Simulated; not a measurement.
Clusters of 7 atoms, binary: PBE-D4/def2-SVP single points on relaxed structures, gas phase. Each cluster is the lowest isomer that a short search found in that spin, judged at the geometry's level, and lower ones may exist. Core potentials for Sb, Sn, Te, no spin–orbit coupling. HOMO and LUMO are taken over both spins. Binding counts from free atoms in the multiplicity of their measured ground term, without zero-point energy. Levels of anions in sets without diffuse functions are rough. A dash marks a value that wasn't run or was left out as unsound. The structures are stationary points that may keep the symmetry of their start. Remarks come from the PBE and PBE0 runs and from stability tests at other levels; not every state was tested.

```
species  atoms    state            geometry  HOMO (eV)  LUMO (eV)  gap (eV)  binding per atom (eV)  point group (within 0.1 Å)                        remarks
 Si2Sn5      7  singlet     PBE-D4/def2-SVP      -5.03      -3.38      1.65                   3.11                          Cs                              –
  AlSi6      7  doublet   B3LYP-D4/def2-SVP      -5.24      -4.66      0.57                   3.35                          Cs                              –
  GeC6⁺      7  doublet    PBE0-D4/def2-SVP     -12.10     -10.68      1.43                      –                          Cs                              –
  Ge2C5      7  singlet  r2SCAN-D4/def2-SVP      -5.88      -4.09      1.79                   5.36                         C2v  restricted SCF unstable in HF
  Si4C3      7  singlet  r2SCAN-D4/def2-SVP      -5.91      -3.42      2.49                   4.72                          Cs                              –
 Ge6Sb⁻      7  singlet    PBE-D4/def2-SVPD      -0.73       1.40      2.13                      –                         C5v                              –
  Li6Si      7  singlet  B3LYP-D4/def2-TZVP      -2.74      -1.76      0.97                   1.44                          Cs  restricted SCF unstable in HF
```

Q: Estimate the rows for Ge4Te3 (singlet, PBE0-D4/def2-SVP geometry); Al2B5 (doublet, PBE0-D4/def2-SVP geometry); Sn2Ge5⁺ (doublet, PBE-D4/def2-SVP geometry).

A: 
| species | atoms | state | geometry | HOMO (eV) | LUMO (eV) | gap (eV) | binding per atom (eV) | point group (within 0.1 Å) |
| --- | --- | --- | --- | --- | --- | --- | --- | --- |
| Ge4Te3 | 7 | singlet | PBE0-D4/def2-SVP | -4.93 | -3.50 | 1.44 | 2.99 | – |
| Al2B5 | 7 | doublet | PBE0-D4/def2-SVP | -5.03 | -3.96 | 1.07 | 4.01 | Cs |
| Sn2Ge5⁺ | 7 | doublet | PBE-D4/def2-SVP | -8.96 | -8.50 | 0.46 | – | – |

The gap (eV) runs from 0.46 (Sn2Ge5⁺) to 2.49 (Si4C3).

Time and hardware: 36 of the runs behind this (inputs of 7 atoms) took 0.75 s to 5.3 min of wall time each (median 11 s), on 4 threads of various Arm Neoverse and Intel Xeon processors. Among them: PBE-D4/def2-SVP single point (16 runs), 0.75 to 18 s each; PBE0-D4/def2-TZVP single point (8 runs), 1.8 to 69 s each; r2SCAN-D4/def2-SVP relaxation (2 runs), 17 s each; PBE-D4/def2-SVPD relaxation, 40 s; PBE0-D4/def2-SVP relaxation (3 runs), 26 s to 2.6 min each; B3LYP-D4/def2-SVP relaxation, 5.3 min. Launch command of the longest: `dft run in.yaml --threads 4 --pin off --events-out ev --progress --plain --max-ram 4787MiB`. Each time covers all that its run computed. The hosts were shared, and the program was a development build.
